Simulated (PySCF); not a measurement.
Ionisation energy of Am⁵²⁺ by level of theory

Am⁵²⁺ [Kr] 4d7 [4d3/2^4 4d5/2^3, M_J = 9/2] → Am⁵³⁺ [Kr] 4d6 [4d3/2^4 4d5/2^2, M_J = 4], as a difference of total energies. All numbers are calculated (PySCF 2.14, the two-component X2C-1e Hamiltonian, in an even-tempered Gaussian basis (16 s from 8 bohr⁻², ratio 2.8; 14 p from 10 bohr⁻², ratio 2.8; 9 d from 10 bohr⁻², ratio 2.8; 3 f from 43 bohr⁻², ratio 3)). Correlated levels: [Ar] 3d10 frozen; the 90 highest virtual spinors dropped. "Screened" scales the spin-orbit matrix elements by Boettger's factors to mimic the two-electron term; Breit and QED terms are absent.

```json
{"method": "GHF (spin-free)", "ionisation energy (eV)": "3122.9"}
{"method": "GMP2 (spin-free)", "ionisation energy (eV)": "3123.3"}
{"method": "GHF (screened spin-orbit)", "ionisation energy (eV)": "3100.1"}
{"method": "GMP2 (screened spin-orbit)", "ionisation energy (eV)": "3099.9"}
```

Breit and QED terms and the two-electron picture change are absent.

The spin-free rows relax to the high-spin LS determinant and lack the spin-orbit shift.

The labels give the starting determinants; with spin-orbit coupling the two ends relaxed to ⟨J²⟩ = 24.75, ⟨L²⟩ = 16.64, ⟨S²⟩ = 2.63 and ⟨J²⟩ = 20.00, ⟨L²⟩ = 13.81, ⟨S²⟩ = 2.89.

For comparison: 3101 ± 4 eV (theoretical estimate listed by NIST; NIST Atomic Spectra Database, ionization energies).
